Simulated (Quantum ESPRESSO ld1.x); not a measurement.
Input file for ld1.x (Quantum ESPRESSO 7.5):

```
 &input
    atom='U',
    iswitch=1,
    rel=2,
    dft='RXC-VWN',
    config='[Rn] 5f4',
    rel_dist='average',
    verbosity='high',
    lsmall=.true.,
    prefix='ld1',
    max_out_wfc=37,
    file_charge='ld1.rho',
 /
```

Command: `OMP_NUM_THREADS=1 ld1.x < ld1.in > ld1.out`

Output:

```
     Program LD1 v.7.5 starts

     --------------------------- All-electron run ----------------------------

     dirac relativistic calculation

     atomic number is 92.00
     dft =RXC-VWN   lsd =0 sic =0 latt =0  beta=0.20 tr2=1.0E-14
     Exchange-correlation= RXC-VWN
                           (   3   2   0   0   0   0   0)
     mesh =2141 r(mesh) =  99.30654 a.u. xmin = -8.00 dx = 0.00800
     1 Ry =  13.60569312 eV, c = 137.03599908

     n l j   nl                  e(Ry)          e(Ha)          e(eV)
     Spin orbit split results
     1 0 0.5 1S 1( 2.00)   -8447.518937845   -4223.759468923-114934.3503190
     2 0 0.5 2S 1( 2.00)   -1579.637946965    -789.818973483 -21492.0691518
     2 1 0.5 2P 1( 2.00)   -1523.412128999    -761.706064500 -20727.0779270
     2 1 1.5 2P 1( 4.00)   -1246.354698504    -623.177349252 -16957.5195503
     3 0 0.5 3S 1( 2.00)    -399.492734165    -199.746367083  -5435.3755459
     3 1 0.5 3P 1( 2.00)    -373.962092807    -186.981046404  -5088.0134744
     3 1 1.5 3P 1( 4.00)    -310.034786535    -155.017393267  -4218.2381630
     4 0 0.5 4S 1( 2.00)    -102.213807501     -51.106903750  -1390.6896978
     4 1 0.5 4P 1( 2.00)     -90.710338717     -45.355169358  -1234.1770317
     4 1 1.5 4P 1( 4.00)     -74.013939518     -37.006969759  -1007.0109479
     3 2 1.5 3D 1( 4.00)    -269.717506874    -134.858753437  -3669.6936284
     3 2 2.5 3D 1( 6.00)    -256.667543683    -128.333771841  -3492.1398340
     5 0 0.5 5S 1( 2.00)     -23.230450432     -11.615225216   -316.0663797
     5 1 0.5 5P 1( 2.00)     -18.757111668      -9.378555834   -255.2035052
     5 1 1.5 5P 1( 4.00)     -14.785714631      -7.392857315   -201.1698959
     4 2 1.5 4D 1( 4.00)     -55.695099652     -27.847549826   -757.7704343
     4 2 2.5 4D 1( 6.00)     -52.607457538     -26.303728769   -715.7609232
     6 0 0.5 6S 1( 2.00)      -4.252821482      -2.126410741    -57.8625840
     5 2 1.5 5D 1( 4.00)      -8.253352938      -4.126676469   -112.2925873
     5 2 2.5 5D 1( 6.00)      -7.664522657      -3.832261328   -104.2811432
     4 3 2.5 4F 1( 6.00)     -28.412951051     -14.206475525   -386.5778927
     4 3 3.5 4F 1( 8.00)     -27.604986060     -13.802493030   -375.5849690
     6 1 0.5 6P 1( 2.00)      -2.982464342      -1.491232171    -40.5784946
     6 1 1.5 6P 1( 4.00)      -2.355870369      -1.177935185    -32.0532493
     5 3 2.5 5F 1( 1.71)      -1.030872274      -0.515436137    -14.0257318
     5 3 3.5 5F 1( 2.29)      -0.973548486      -0.486774243    -13.2458019
     Averaged results
     1 0     1S 1( 2.00)   -8447.518937845   -4223.759468923-114934.3503190
     2 0     2S 1( 2.00)   -1579.637946965    -789.818973483 -21492.0691518
     2 1     2P 1( 6.00)   -1338.707175336    -669.353587668 -18214.0390092
     3 0     3S 1( 2.00)    -399.492734165    -199.746367083  -5435.3755459
     3 1     3P 1( 6.00)    -331.343888626    -165.671944313  -4508.1632668
     4 0     4S 1( 2.00)    -102.213807501     -51.106903750  -1390.6896978
     4 1     4P 1( 6.00)     -79.579405918     -39.789702959  -1082.7329758
     3 2     3D 1(10.00)    -261.887528959    -130.943764480  -3563.1613518
     5 0     5S 1( 2.00)     -23.230450432     -11.615225216   -316.0663797
     5 1     5P 1( 6.00)     -16.109513643      -8.054756822   -219.1810990
     4 2     4D 1(10.00)     -53.842514384     -26.921257192   -732.5647277
     6 0     6S 1( 2.00)      -4.252821482      -2.126410741    -57.8625840
     5 2     5D 1(10.00)      -7.900054769      -3.950027385   -107.4857208
     4 3     4F 1(14.00)     -27.951256770     -13.975628385   -380.2962220
     6 1     6P 1( 6.00)      -2.564735027      -1.282367513    -34.8949977
     5 3     5F 1( 4.00)      -0.998115824      -0.499057912    -13.5800576

     final scf error:  7.2E-16 reached in  30 iterations

     Etot =  -56000.943648 Ry,  -28000.471824 Ha, -761931.653876 eV

     Ekin =   68396.268150 Ry,   34198.134075 Ha,  930578.635210 eV
     Encl = -144455.521898 Ry,  -72227.760949 Ha,-1965417.500869 eV
     Eh   =   20850.152382 Ry,   10425.076191 Ha,  283680.774884 eV
     Exc  =    -791.842283 Ry,    -395.921141 Ha,  -10773.563101 eV

     normalization and overlap integrals

     s(1S/1S) =  1.000000  <r> =   0.0137  <r2> =    0.0003  r(max) =   0.0081
     LC norm =  0.87333260 + SC norm =  0.12666740 =  1.00000000
     s(1S/2S) = -0.000000
     s(1S/3S) = -0.000000
     s(1S/4S) =  0.000000
     s(1S/5S) =  0.000000
     s(1S/6S) =  0.000000
     s(2S/2S) =  1.000000  <r> =   0.0568  <r2> =    0.0039  r(max) =   0.0485
     LC norm =  0.97013971 + SC norm =  0.02986029 =  1.00000000
     s(2S/3S) =  0.000000
     s(2S/4S) = -0.000000
     s(2S/5S) =  0.000000
     s(2S/6S) =  0.000000
     s(2P/2P) =  1.000000  <r> =   0.0460  <r2> =    0.0027  r(max) =   0.0355
     LC norm =  0.97005328 + SC norm =  0.02994672 =  1.00000000
     s(2P/3P) =  0.000000
     s(2P/4P) =  0.000000
     s(2P/5P) =  0.000000
     s(2P/6P) =  0.000000
     s(2P/2P) =  1.000000  <r> =   0.0562  <r2> =    0.0038  r(max) =   0.0437
     LC norm =  0.97464344 + SC norm =  0.02535656 =  1.00000000
     s(2P/3P) =  0.000000
     s(2P/4P) =  0.000000
     s(2P/5P) =  0.000000
     s(2P/6P) =  0.000000
     s(3S/3S) =  1.000000  <r> =   0.1477  <r2> =    0.0251  r(max) =   0.1373
     LC norm =  0.98974455 + SC norm =  0.01025545 =  1.00000000
     s(3S/4S) =  0.000000
     s(3S/5S) =  0.000000
     s(3S/6S) =  0.000000
     s(3P/3P) =  1.000000  <r> =   0.1387  <r2> =    0.0226  r(max) =   0.1277
     LC norm =  0.98979492 + SC norm =  0.01020508 =  1.00000000
     s(3P/4P) =  0.000000
     s(3P/5P) =  0.000000
     s(3P/6P) =  0.000000
     s(3P/3P) =  1.000000  <r> =   0.1571  <r2> =    0.0287  r(max) =   0.1452
     LC norm =  0.99115198 + SC norm =  0.00884802 =  1.00000000
     s(3P/4P) =  0.000000
     s(3P/5P) =  0.000000
     s(3P/6P) =  0.000000
     s(4S/4S) =  1.000000  <r> =   0.3210  <r2> =    0.1165  r(max) =   0.3055
     LC norm =  0.99627569 + SC norm =  0.00372431 =  1.00000000
     s(4S/5S) =  0.000000
     s(4S/6S) =  0.000000
     s(4P/4P) =  1.000000  <r> =   0.3193  <r2> =    0.1162  r(max) =   0.3031
     LC norm =  0.99637716 + SC norm =  0.00362284 =  1.00000000
     s(4P/5P) =  0.000000
     s(4P/6P) =  0.000000
     s(4P/4P) =  1.000000  <r> =   0.3558  <r2> =    0.1438  r(max) =   0.3363
     LC norm =  0.99690629 + SC norm =  0.00309371 =  1.00000000
     s(4P/5P) =  0.000000
     s(4P/6P) =  0.000000
     s(3D/3D) =  1.000000  <r> =   0.1353  <r2> =    0.0215  r(max) =   0.1115
     LC norm =  0.99124528 + SC norm =  0.00875472 =  1.00000000
     s(3D/4D) =  0.000000
     s(3D/5D) =  0.000000
     s(3D/3D) =  1.000000  <r> =   0.1407  <r2> =    0.0231  r(max) =   0.1160
     LC norm =  0.99158552 + SC norm =  0.00841448 =  1.00000000
     s(3D/4D) =  0.000000
     s(3D/5D) = -0.000000
     s(5S/5S) =  1.000000  <r> =   0.6692  <r2> =    0.5009  r(max) =   0.6378
     LC norm =  0.99879906 + SC norm =  0.00120094 =  1.00000000
     s(5S/6S) =  0.000000
     s(5P/5P) =  1.000000  <r> =   0.6964  <r2> =    0.5449  r(max) =   0.6533
     LC norm =  0.99889437 + SC norm =  0.00110563 =  1.00000000
     s(5P/6P) =  0.000000
     s(5P/5P) =  1.000000  <r> =   0.7761  <r2> =    0.6764  r(max) =   0.7249
     LC norm =  0.99907722 + SC norm =  0.00092278 =  1.00000000
     s(5P/6P) =  0.000000
     s(4D/4D) =  1.000000  <r> =   0.3522  <r2> =    0.1430  r(max) =   0.3231
     LC norm =  0.99710831 + SC norm =  0.00289169 =  1.00000000
     s(4D/5D) =  0.000000
     s(4D/4D) =  1.000000  <r> =   0.3632  <r2> =    0.1518  r(max) =   0.3336
     LC norm =  0.99723644 + SC norm =  0.00276356 =  1.00000000
     s(4D/5D) = -0.000000
     s(6S/6S) =  1.000000  <r> =   1.4902  <r2> =    2.4818  r(max) =   1.3637
     LC norm =  0.99971565 + SC norm =  0.00028435 =  1.00000000
     s(5D/5D) =  1.000000  <r> =   0.8711  <r2> =    0.8628  r(max) =   0.7852
     LC norm =  0.99927046 + SC norm =  0.00072954 =  1.00000000
     s(5D/5D) =  1.000000  <r> =   0.8999  <r2> =    0.9208  r(max) =   0.8108
     LC norm =  0.99931105 + SC norm =  0.00068895 =  1.00000000
     s(4F/4F) =  1.000000  <r> =   0.3522  <r2> =    0.1454  r(max) =   0.2843
     LC norm =  0.99757306 + SC norm =  0.00242694 =  1.00000000
     s(4F/5F) =  0.000000
     s(4F/4F) =  1.000000  <r> =   0.3576  <r2> =    0.1497  r(max) =   0.2866
     LC norm =  0.99762541 + SC norm =  0.00237459 =  1.00000000
     s(4F/5F) = -0.000000
     s(6P/6P) =  1.000000  <r> =   1.6722  <r2> =    3.1439  r(max) =   1.4892
     LC norm =  0.99977583 + SC norm =  0.00022417 =  1.00000000
     s(6P/6P) =  1.000000  <r> =   1.9125  <r2> =    4.1126  r(max) =   1.6925
     LC norm =  0.99982900 + SC norm =  0.00017100 =  1.00000000
     s(5F/5F) =  1.000000  <r> =   1.5137  <r2> =    2.8702  r(max) =   1.0642
     LC norm =  0.99972029 + SC norm =  0.00027971 =  1.00000000
     s(5F/5F) =  1.000000  <r> =   1.5655  <r2> =    3.0832  r(max) =   1.0900
     LC norm =  0.99973547 + SC norm =  0.00026453 =  1.00000000

     LC charge = 89.25688898 + SC charge =  0.74311102 = 90.00000000

     ------------------------ End of All-electron run ------------------------
```

Run on one thread of a shared host, so times are rough (Intel(R) Xeon(R) Processor @ 2.60GHz): 0.83 s of CPU time, 1.4 s wall, 30 iterations on 2141 mesh points.
